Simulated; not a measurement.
Reactions of BClFH₃OSi, SMILES `B[Si](O)(F)Cl`.

Isolated molecules relaxed with PBE0-D4/def2-TZVP; ΔE leaves out vibrations. CCSD(T)/CBS adds triple-zeta CCSD(T) − MP2 to the extrapolated MP2 energy (def2 sets, frozen cores). This one scheme is used for every species. DFT in def2-TZVPP. For Br outer-core shells are correlated without core-valence functions, which leaves a few kJ/mol of doubt a bond. Scalar relativity is left out up to krypton. Each species was taken in one conformer, which may not be the lowest.

```tsv
reaction	B2PLYP (eV)	MP2/CBS(def2) (eV)	r2SCAN-D4 (eV)
`B[Si](O)(F)Cl` + `O[Si](O)(F)Cl` → `O[Si](F)(Cl)Cl` + `B[Si](O)(O)F`	0.14	0.13	0.15
`B[Si](O)(F)Cl` + `CO[Si](C)(O)F` → `C[Si](O)(F)Cl` + `B[Si](O)(F)OC`	0.02	0.01	0.03
`B[Si](O)(F)Cl` + `OB(O)S` → `O[Si](O)(F)Cl` + `BB(O)S`	0.08	0.03	0.05
`B[Si](O)(F)Cl` + silanol → `B[Si](F)(Cl)O[SiH3]` + H₂O	-0.16	-0.22	-0.16
`B[Si](O)(F)Cl` + `CC[SiH](F)Br` → `O[Si](F)(Cl)Br` + `B[SiH](F)CC`	0.29	0.27	0.26
`B[Si](O)(F)Cl` + H–F → `B[Si](O)(F)F` + HCl	-0.54	-0.42	-0.48
`B[Si](O)(F)Cl` + `N[SiH2]O[SiH3]` → `O[Si](F)(Cl)O[SiH3]` + `B[SiH2]N`	0.05	0.03	-0.01
`B[Si](O)(F)Cl` + H₂ → `B[SiH](F)Cl` + H₂O	1.02	1.06	1.09
`B[Si](O)(F)Cl` + HBr → `O[Si](F)(Cl)Br` + BH₃	-1.05	-1.21	-1.05
`B[Si](O)(F)Cl` + `CNN` → `BN` + `CN[Si](O)(F)Cl`	-4.19	-4.35	-4.19
```

Question: Give the CCSD(T)/CBS values in the same order. (An estimate is asked.)

Answer: The calculation gave: 0.13, 0.02, 0.05, -0.23, 0.27, -0.48, 0.00, 1.01, -1.08, -4.19 eV.

Largest T1 diagnostic: 0.014, for `BB(O)S`.

Wall times of runs on species here (2 to 13 atoms): PBE0-D4/def2-TZVPP single point (28 runs), 0.05 to 6.5 s each on 2 to 4 threads, plus one NVIDIA H100 GPU for 2 of the runs; PBE0-D4/def2-TZVP vibrational analysis (20 runs), 0.15 s to 2.4 min each on 2 to 4 threads. They ran on various AMD EPYC and Arm Neoverse processors (where recorded). Some hosts and some GPUs were shared, and the program was a development build.
